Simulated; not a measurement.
Values are calculated unless marked as measured or tabulated.
All-electron atom: Fl in [Rn] 5f14 6d10 7p4 (a chosen configuration; the ground configuration is not known).

Level of theory: Dirac Kohn-Sham, LDA (Slater exchange, Perdew-Zunger correlation), spin-unpolarised, spherical densities, finite nucleus; open shells fill j = l - 1/2 first; Fermi nuclear charge, rms radius 6.1 fm (estimated from 0.836 A^(1/3) + 0.57 fm) (a radial shooting solver on a logarithmic mesh with Libxc functionals).

Energy parts (eV):
part                       energy
total                 -1352983.17
kinetic                1971168.21
electron-nucleus      -3783885.60
Hartree                 478920.51
exchange-correlation    -19186.28

Orbitals (lengths in bohr, moments of r in powers of bohr; <r^-3> diverges for s and p1/2):
orbital  occ.  eigenvalue (eV)  <r^-3>   <1/r>
1s1/2       2        -200780.2       -   194.6
2s1/2       2        -41159.18       -   52.52
2p1/2       2        -40219.23       -   53.58
2p3/2       4        -28219.52   79410   29.37
3s1/2       2        -11075.94       -   18.28
3p1/2       2        -10591.22       -   18.44
3p3/2       4        -7681.545   21770   12.00
3d3/2       4        -6895.789    3953   11.90
3d5/2       6        -6410.061    2585   10.98
4s1/2       2        -3193.246       -   7.749
4p1/2       2        -2950.575       -   7.708
4p3/2       4        -2116.631    6433   5.518
4d3/2       4        -1733.215    1148   5.353
4d5/2       6        -1601.248   722.0   5.024
4f5/2       6        -1098.366   197.7   4.815
4f7/2       8        -1059.300   178.3   4.693
5s1/2       2        -846.3951       -   3.587
5p1/2       2        -735.8931       -   3.496
5p3/2       4        -492.9835    1866   2.644
5d3/2       4        -330.6544   302.7   2.444
5d5/2       6        -296.7320   186.1   2.307
5f5/2       6        -104.1353   38.66   1.949
5f7/2       8         -96.7461   34.25   1.898
6s1/2       2        -164.0153       -   1.606
6p1/2       2        -122.9636       -   1.499
6p3/2       4         -70.0638   381.0   1.136
6d3/2       4         -22.4452   41.47  0.8858
6d5/2       6         -17.9854   23.76  0.8206
7s1/2       0         -17.4572       -  0.6084
7p1/2       2          -8.4493       -  0.4976
7p3/2       2          -3.6278   28.53  0.3456

The highest occupied level is 7p3/2 at -3.628 eV. The configuration is held as typed, so some empty levels lie below it. Summed over all electrons, <r^2> = 98.25 bohr^2, which gives a Langevin (diamagnetic) susceptibility term of -77.8 x 10^-6 cm^3/mol.

The calculation behind this needed 0.3 s on one thread (processor not recorded).
